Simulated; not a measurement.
`FB(Cl)OC(F)(F)F` + H₂Se → `FB(Cl)[SeH]` + `OC(F)(F)F` at 298.15 K and 1 bar (ligand exchange at a B–O bond).

Isolated molecules relaxed with PBE0-D4/def2-TZVP; ΔE leaves out vibrations. CCSD(T)/CBS adds triple-zeta CCSD(T) − MP2 to the extrapolated MP2 energy (def2 sets, frozen cores). For Se outer-core shells are correlated without core-valence functions, which leaves a few kJ/mol of doubt a bond. Scalar relativity is left out up to krypton. Each species was taken in one conformer, which may not be the lowest.

```csv
species,CCSD(T)/CBS energy (Eh),H − E (kJ/mol),S (J/(mol·K))
`FB(Cl)OC(F)(F)F`,-997.12510,95.8,368.9
H₂Se,-2401.89790,45.8,219.1
`FB(Cl)[SeH]`,-2985.79275,58.7,313.0
`OC(F)(F)F`,-413.21409,90.7,289.8
```

H − E and S are ideal-gas, rigid-rotor, harmonic terms from PBE0-D4/def2-TZVP, for one conformer and one mirror image of each species. 1 Eh = 2625.50 kJ/mol, R = 8.31446 J/(mol·K).

By hand: ΔE, ΔH, ΔS and ΔG.

ΔE = (-2985.79275) + (-413.21409) − (-997.12510) − (-2401.89790) = 0.01616 Eh = 42.4 kJ/mol. Δ(H − E) = 58.7 + 90.7 − 95.8 − 45.8 = 7.8, so ΔH = 50.2 kJ/mol. ΔS = 313.0 + 289.8 − 368.9 − 219.1 = 14.8 J/(mol·K). ΔG = 50.2 − 298.15 × (14.8)/1000 = 45.8 kJ/mol.

By hand: the equilibrium constant, and the temperature at which ΔG would vanish if ΔH and ΔS stayed fixed.

log₁₀ K = −ΔG/(RT ln 10) = -8.0. ΔG = 0 at ΔH/ΔS = 3392 K, far beyond where these terms or the molecules hold.

The number of gas molecules stays the same, so ΔS is small and ΔH decides. A doubt of 5 kJ/mol in ΔE shifts log₁₀ K by 0.9 here. Other conformers and mirror images would add mixing entropy, several J/(mol·K) or more a flexible species. Modes under 60 cm⁻¹, often nearly free rotors, make the harmonic entropy too high. These are equilibria of isolated gas molecules and say nothing of rates. Largest T1 diagnostic: 0.012 (customary marks: 0.02 for closed shells, 0.045 for open ones).

Wall-clock times of runs on species here (3 to 8 atoms): PBE0-D4/def2-TZVP relaxation (4 runs), 3.7 to 19 s each on 2 threads, plus one NVIDIA H100 GPU for one of the runs; PBE0-D4/def2-TZVP vibrational analysis (4 runs), 4.5 s to 1.8 min each on 2 threads, plus one NVIDIA H100 GPU for one of the runs. The processor was AMD EPYC 7R13 (where recorded). Some hosts and some GPUs were shared, so the times are rough. The program was a development build.
